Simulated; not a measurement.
Problem. Species: Es58+. Configuration: [Kr] 4d5. All-electron calculation, scalar-relativistic Kohn-Sham, PBE, spin-polarised, spherical densities, finite nucleus; open shells are filled with parallel spins first (spin-orbit coupling, left out, can overturn this in heavy ions); Fermi nuclear charge, rms radius 5.85 fm (estimated from 0.836 A^(1/3) + 0.57 fm). Program: a radial shooting solver on a logarithmic mesh with Libxc functionals. Some entries of the table are withheld. Estimate them.

| orbital | occ. | eigenvalue (eV) | <r> (bohr) |
|---|---|---|---|
| 1s up | 1 | -142232.8 | 0.01220 |
| 1s down | 1 | -142232.6 | 0.01220 |
| 2s up | 1 | -29990.77 | 0.05113 |
| 2s down | 1 | -29982.53 | 0.05112 |
| 2p up | 3 | -24845.90 | 0.04870 |
| 2p down | 3 | -24838.60 | 0.04869 |
| 3s up | 1 | -10057.17 | 0.1310 |
| 3s down | 1 | -10052.95 | 0.1309 |
| 3p up | 3 | -8640.528 | 0.1363 |
| 3p down | 3 | -8635.831 | 0.1362 |
| 3d up | 5 | -7577.859 | 0.1240 |
| 3d down | 5 | -7570.707 | 0.1240 |
| 4s up | 1 | (1) | 0.2642 |
| 4s down | 1 | (2) | 0.2643 |
| 4p up | 3 | -4131.420 | (3) |
| 4p down | 3 | -4111.355 | (4) |
| 4d up | 5 | -3709.340 | 0.2786 |
| 4d down | 0 | -3689.182 | 0.2789 |

Solution. 
(1) 4s up eigenvalue (eV): -4645.046
(2) 4s down eigenvalue (eV): -4624.581
(3) 4p up <r> (bohr): 0.2801
(4) 4p down <r> (bohr): 0.2803

The run behind this took 0.19 s of wall time on one thread (processor not recorded).
